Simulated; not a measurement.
Problem. The table gives one normalised radial function P(r) = r R(r) (large component) of Po54+ in [Ar] 3d10 4s2 (r in bohr). Calculated with a radial shooting solver on a logarithmic mesh with Libxc functionals: Dirac Kohn-Sham, PBE, spin-unpolarised, spherical densities, finite nucleus; Fermi nuclear charge, rms radius 5.5628 fm.

| r | P |
|---|---|
| 0.0007593 | 0.0097 |
| 0.0009576 | 0.0150 |
| 0.001217 | 0.0235 |
| 0.001547 | 0.0365 |
| 0.001967 | 0.0567 |
| 0.002481 | 0.0863 |
| 0.003154 | 0.1325 |
| 0.004009 | 0.2020 |
| 0.005097 | 0.3050 |
| 0.006428 | 0.4490 |
| 0.008171 | 0.6599 |
| 0.01039 | 0.9516 |
| 0.01321 | 1.3393 |
| 0.01665 | 1.8103 |
| 0.02117 | 2.3809 |
| 0.02691 | 2.9837 |
| 0.03421 | 3.5186 |
| 0.04315 | 3.8379 |
| 0.05485 | 3.8216 |
| 0.06973 | 3.3760 |
| 0.08864 | 2.5669 |
| 0.1118 | 1.6487 |
| 0.1421 | 0.8287 |
| 0.1807 | 0.3109 |
| 0.2297 | 0.0807 |
| 0.2896 | 0.0141 |
| 0.3682 | 0.0013 |
| 0.4681 | 0.0001 |
| 0.595 | 0.0000 |
| 0.7504 | 0.0000 |
| 0.954 | 0.0000 |

Which n and l does it have? It may be an empty orbital.

Solution. n = 2, l = 1: the number of nodes gives n - l - 1 = 0, the rise at small r points to l (this Dirac orbital starts outside the nucleus as r^gamma with gamma = sqrt((l + 1)^2 - (Z/c)^2) = 1.90; the j = 3/2 orbital of l + 1 starts with the same power, but with a smaller coefficient, and then steepens), and the extent must fit the shell. The curve is that of 2p3/2; the two j differ most near the nucleus, where j = l - 1/2 has the larger amplitude, and in heavy atoms j = l - 1/2 is also the more compact. 2p3/2: eigenvalue -16723.1 eV, 0 radial nodes, <r> = 0.0619 bohr, 90 % of the charge inside 0.100 bohr.

The run behind this took 0.09 s (wall time) on one thread (processor not recorded).
